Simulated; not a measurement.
A nudged elastic band was laid between two geometries of H2S + H4Sn (8 atoms, charge 0, multiplicity 1).

These are results of an electronic-structure code, RKS PBE-D4/def2-SVP, not measurements.

| Quantity | Value |
| --- | --- |
| movable images | 9 |
| climbing image | yes |
| spring | 5.0 eV/Å² |
| optimiser | quadratic models (default) |
| start path | through a guess of the saddle point |
| force threshold | 0.03 eV/Å |
| iteration limit | 60 |
| end points | relaxed |

Initial state:

```xyz
8
Properties=species:S:1:pos:R:3
Sn 0.371 0.048 -0.183
H 0.331 -0.121 1.534
H 2.019 -0.071 -0.702
H -0.252 1.581 -0.654
H -0.523 -1.230 -0.920
S -3.242 0.122 1.123
H -3.126 -1.214 0.892
H -2.565 0.012 2.299
```

Final state:

```xyz
8
Properties=species:S:1:pos:R:3
Sn -0.451 0.057 -0.800
H -0.437 -0.050 3.426
H 0.820 -0.356 0.294
H -0.281 1.668 -1.386
H -0.528 -1.080 -2.099
S -2.595 0.082 0.390
H -2.539 -1.249 0.683
H -0.974 0.055 2.882
```

(1) Which bonds break or form, and what moves?

(2) Give the energies along the band, and the barrier.

(3) What is the geometry of the highest image?

Answers

(1) Bonds broken: Sn1–H2, S6–H8. Bonds formed: Sn1–S6, H2–H8. H2S + H4Sn becomes H2 + H4SSn.

(2) It converged. The highest image is number 4 of 0 to 10, 1.47 eV above the first end and 1.78 eV above the last; the last end lies 0.31 eV below the first. A vibrational analysis at the climbing image gives 2 clearly imaginary modes (1172i, 87i cm⁻¹): a point of higher order, so a lower path passes nearby. The orbitals stay closed-shell, which can raise the energy where a bond breaks towards radicals; this wasn't checked here.

```csv
image,path coordinate (Å),energy (eV),Sn1–H2 (Å),S6–H8 (Å),Sn1–S6 (Å)
0,0.00,0.00,1.73,1.36,3.84
1,0.58,0.02,1.73,1.36,3.81
2,1.16,0.13,1.74,1.37,3.56
3,1.74,0.61,1.81,1.41,3.14
4,2.31,1.47,2.07,1.73,2.84
5,2.96,0.59,2.48,2.16,2.58
6,3.60,-0.04,2.95,2.46,2.48
7,4.24,-0.26,3.51,2.75,2.46
8,4.89,-0.30,4.09,2.95,2.46
9,5.53,-0.30,4.18,3.00,2.45
10,6.17,-0.31,4.23,2.97,2.45
```

(3) 
```xyz
8
Properties=species:S:1:pos:R:3:forces:R:3
Sn -0.194 0.069 -0.204 0.00 0.00 0.00
H -0.247 -0.320 1.831 0.00 0.00 0.00
H 1.528 0.084 0.094 0.00 0.00 0.00
H -0.540 1.547 -1.035 0.00 0.00 0.00
H -0.616 -1.397 -1.005 0.00 0.00 0.00
S -2.729 0.294 1.058 0.01 0.00 0.00
H -2.967 -1.031 0.843 0.00 0.00 0.00
H -1.220 -0.119 1.806 0.00 0.00 0.00
```

Run time: 3.7 min on 1 thread of Arm Neoverse V2 (shared host), peak memory 0.13 GiB.
